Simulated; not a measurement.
Zr19+, configuration [Ne] 3p6 3d5 (not the ground configuration). Calculated with a radial shooting solver on a logarithmic mesh with Libxc functionals: scalar-relativistic Kohn-Sham, PBEsol, spin-polarised, spherical densities, point nucleus; open shells are filled with parallel spins first (spin-orbit coupling, left out, can overturn this in heavy ions).

Normalised radial functions P(r) = r R(r), r in bohr:

r	3d up
0.001759	0.0000
0.002442	0.0000
0.003417	0.0001
0.004781	0.0002
0.00669	0.0005
0.009287	0.0013
0.013	0.0032
0.01819	0.0082
0.02525	0.0197
0.03533	0.0471
0.04943	0.1075
0.06917	0.2310
0.09603	0.4506
0.1344	0.8027
0.188	1.2415
0.261	1.5913
0.3653	1.6155
0.5111	1.1888
0.7153	0.5650
0.9929	0.1530
1.389	0.0174

3d up: eigenvalue -771.48 eV, 0 radial nodes, <r> = 0.384 bohr, 90 % of the charge inside 0.594 bohr.

Cost: the run behind this took 0.11 s (wall time) on one thread of Arm Neoverse V2. The host was shared, so the time is rough.
